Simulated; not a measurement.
Reactions of `[CH3][Bi]([CH3])[F]`.

Computed with an electronic-structure code on PBE0-D4/def2-TZVP structures; ΔE is electronic, products minus reactants. CCSD(T)/CBS is the MP2 limit (def2-TZVPP, def2-QZVPP) plus CCSD(T) − MP2 in def2-TZVPP, frozen cores. This one scheme is used for every species, atoms too. For atomizations the MP2-based limit and the directly extrapolated one differ by several kJ/mol either way, and by 10 to 25 for some Ge, Se and Sn compounds, so smaller differences from it don't rank the levels. No spin–orbit coupling; open shells (•) take unrestricted orbitals. Spin–orbit coupling would lower the free atoms: a little for C, F; strongly for Bi. Elements past krypton have def2 core potentials. Bonds to Bi, Hf are less sure, by a few kJ/mol each and by 10 to 20 or more in all where they break to atoms, as the def2 sets lack core-valence functions. One conformer a species, not always the lowest.

Q: Order these by ΔE at CCSD(T)/CBS, lowest first. (Estimate.)
A. `[CH3][Bi]([CH3])[F]` + `N#C[SiH](F)Cl` → `[CH3][Bi]([F])[Cl]` + `C[SiH](F)C#N`
B. `[CH3][Bi]([CH3])[F]` → Bi• + 2 C• + F• + 6 H•
C. `[CH3][Bi]([CH3])[F]` + `[F][Hf]([Cl])([Cl])[Cl]` → `[CH3][Bi]([F])[F]` + `[CH3][Hf]([Cl])([Cl])[Cl]`
D. `[CH3][Bi]([CH3])[F]` + `C=CCF` → `[CH3][Bi]([F])[F]` + `C=CCC`

A: D (-1.28 eV), A (-0.35 eV), C (+1.34 eV), B (+35.52 eV).

Largest T1 diagnostic: 0.015, for `[CH3][Bi]([F])[F]`.

Wall-clock times of runs on species here (5 to 12 atoms): PBE0-D4/def2-TZVPP single point (9 runs), 1.4 to 4.2 s each; MP2/def2-QZVPP single point (8 runs), 7.5 to 33 s each; PBE0-D4/def2-TZVP relaxation (9 runs), 14 to 31 s each; PBE0-D4/def2-TZVP vibrational analysis (9 runs), 56 s to 3.3 min each. They ran on 2 to 4 threads of various AMD EPYC and Intel Xeon processors (where recorded). Some hosts were shared with other jobs. The program was a development build.
